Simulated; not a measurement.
Computed with frozen-core CCSD(T)/6-31g // PBE0-D3(BJ)/def2-TZVP.

Input:
```yaml
crystal:
  periodic: [false, false, false]
  atoms:
    - { symbol: O, position_ang: [-1.699347, -0.731206, 0.290533] }
    - { symbol: C, position_ang: [-0.680766, -0.145254, 0.063923] }
    - { symbol: Si, position_ang: [1.147489, -0.624072, 0.201014] }
    - { symbol: H, position_ang: [-0.686585, 0.913655, -0.312216] }
    - { symbol: H, position_ang: [1.919209, 0.586877, -0.243254] }
basis:
  gaussian: { orbitals: "6-31g" }
correlation:
  method: ccsd_t
magnetization:
  spin_polarized: true
  initial_magnetization: 2
```

Output:

```
WARN dft: RAYON_NUM_THREADS=2 ignored (pool sized by the plan → 2); use --threads N
Functional definition: HF
407 factors; integrals over basis functions are off by at most 2.6e-4 eV
mean field evaluation 1: about -10952.5549 eV, gradient 2.2e1 eV
mean field evaluation 2: about -10952.5675 eV, gradient 2.2e1 eV
mean field evaluation 4: about -10955.2514 eV, gradient 2.9e0 eV
mean field evaluation 8: about -10956.0228 eV, gradient 6.0e-1 eV
mean field evaluation 16: about -10956.0543 eV, gradient 9.4e-5 eV
mean field evaluation 32: about -10954.0540 eV, gradient 3.2e0 eV
mean field evaluation 64: about -10954.7366 eV, gradient 1.9e0 eV
mean field -10956.05426372 eV, -402.6275679116 hartree, gradient 1.9e-6 eV, S^2 2.130894; 0 other end points of the search recorded, 0 dependent functions left out
7 core orbitals not correlated
reference -10956.05426372 eV, -402.6275679116 hartree; 9, 7 occupied and 19, 21 virtual orbitals, 407 factors
second order -6.33652835 eV of doubles, -0.00000000 eV of singles
cycle   1  -6.52611559 eV  change   -1.9e-1 eV  update   1.1e-1
cycle   2  -6.92216319 eV  change   -4.0e-1 eV  update   5.0e-2
cycle   3  -7.12673555 eV  change   -2.0e-1 eV  update   3.8e-2
cycle   4  -7.16174633 eV  change   -3.5e-2 eV  update   1.8e-2
cycle   5  -7.16875730 eV  change   -7.0e-3 eV  update   1.0e-2
cycle   6  -7.17188821 eV  change   -3.1e-3 eV  update   5.2e-3
cycle   7  -7.17392376 eV  change   -2.0e-3 eV  update   3.5e-3
cycle   8  -7.17464575 eV  change   -7.2e-4 eV  update   1.8e-3
cycle   9  -7.17469051 eV  change   -4.5e-5 eV  update   7.4e-4
cycle  10  -7.17454649 eV  change    1.4e-4 eV  update   3.8e-4
cycle  11  -7.17455210 eV  change   -5.6e-6 eV  update   1.8e-4
cycle  12  -7.17458714 eV  change   -3.5e-5 eV  update   7.7e-5
cycle  13  -7.17456567 eV  change    2.1e-5 eV  update   3.4e-5
cycle  14  -7.17457001 eV  change   -4.3e-6 eV  update   1.4e-5
perturbative correction -0.22283865 eV, -0.0081891693 hartree
Total energy: -10963.45167238 eV, -402.8994176655 hartree
```
